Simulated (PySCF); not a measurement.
Energy profile

The step: C₂H₈AlN ([CH3][NH][AlH][CH3]) → CH₄AlN ([CH3][N][AlH]) + CH₄; bonds formed: C2–H5; bonds broken: Al1–C2, N3–H5 (atoms numbered as in the saddle structure below).

Al1  (0.546, 0.242, 1.141)
C2  (1.439, 1.088, -0.651)
N3  (-0.652, -0.481, 0.211)
C4  (-1.817, -1.276, 0.042)
H5  (0.388, 0.347, -0.599)
H6  (1.399, 0.683, 2.397)
H7  (2.428, 0.666, -0.445)
H8  (1.396, 2.122, -0.295)
H9  (1.351, 1.135, -1.740)
H10  (-2.632, -0.706, -0.427)
H11  (-2.219, -1.681, 0.981)
H12  (-1.626, -2.139, -0.614)
(Å)

Electronic energies by CCSD(T) at an estimated basis limit (MP2 extrapolated from triple and quadruple zeta, plus CCSD(T) − MP2 in triple zeta), on PBE0-D4/def2-TZVP structures; C$_{2}$H$_{8}$AlN, singlet; no counterpoise correction. Computed with PySCF 2.14 with density fitting (its default auxiliary sets; JK sets also for MP2 and CCSD(T)) (basis: def2-TZVPP and def2-QZVPP); correlated methods freeze the cores. Extrapolation: Hartree–Fock as exp(−7.88 √X), correlation as X^−2.97.

Give the profile in kJ/mol, counted from the start structure. (To be estimated.)

Computed:
| point | kJ/mol |
| --- | --- |
| start structure | 0.0 |
| saddle | 306.5 |
| end structure | 240.4 |
| separated: CH$_{4}$AlN (linked as [CH3][N][AlH]; Al1, N3, C4, H6, H10, H11, H12; singlet) + CH$_{4}$ (C2, H5, H7, H8, H9; singlet) | 244.4 |

No T1 diagnostic of these runs exceeds 0.022.

For scale, one of the runs: CCSD(T)/def2-TZVPP, 247 basis functions, launched by `OMP_NUM_THREADS=4 python run.py`. Time: 28 min of wall clock on 4 CPU threads of an Intel Xeon; the host was shared. Peak host memory: 4.7 GiB.
